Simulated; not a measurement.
Md III, configuration [Rn] 5f11 7p2 (not the ground configuration). Method: scalar-relativistic Kohn-Sham, PBE, spin-polarised, spherical densities, finite nucleus; open shells are filled with parallel spins first (spin-orbit coupling, left out, can overturn this in heavy ions); Fermi nuclear charge, rms radius 5.89 fm (estimated from 0.836 A^(1/3) + 0.57 fm); computed with a radial shooting solver on a logarithmic mesh with Libxc functionals.

Unscreened Slater integrals over Kohn-Sham orbitals (cm^-1). They are taken over the spin-up orbitals.

integral,value
"F0(7p,7p)",53538
"F2(7p,7p)",30170
"F0(7p,5f)",68479
"F2(7p,5f)",11769
"G2(7p,5f)",3028.1
"G4(7p,5f)",2730.6
"F0(7p,6p)",66199
"F2(7p,6p)",17470
"G0(7p,6p)",3072.0
"G2(7p,6p)",4320.5
"F0(7p,6s)",67581
"G1(7p,6s)",5650.0
"F0(5f,5f)",199610
"F2(5f,5f)",99891
"F4(5f,5f)",65567
"F6(5f,5f)",48280
"F0(5f,6p)",152190
"F2(5f,6p)",65313
"G2(5f,6p)",39293
"G4(5f,6p)",29640
"F0(5f,6s)",176900
"G3(5f,6s)",52802
"F0(6p,6p)",132670
"F2(6p,6p)",72804
"F0(6p,6s)",145270
"G1(6p,6s)",88802
"F0(6s,6s)",164390

Derived for the open shells (J is the average intra-shell exchange parameter used in DFT+U). 5f: F4/F2 = 0.656, F6/F2 = 0.483, J = (286 F2 + 195 F4 + 250 F6)/6435 = 8302 cm^-1. 7p: J = F2/5 = 6034 cm^-1.

Time and hardware: the run behind this took 0.34 s (wall time) on one thread (processor not recorded).
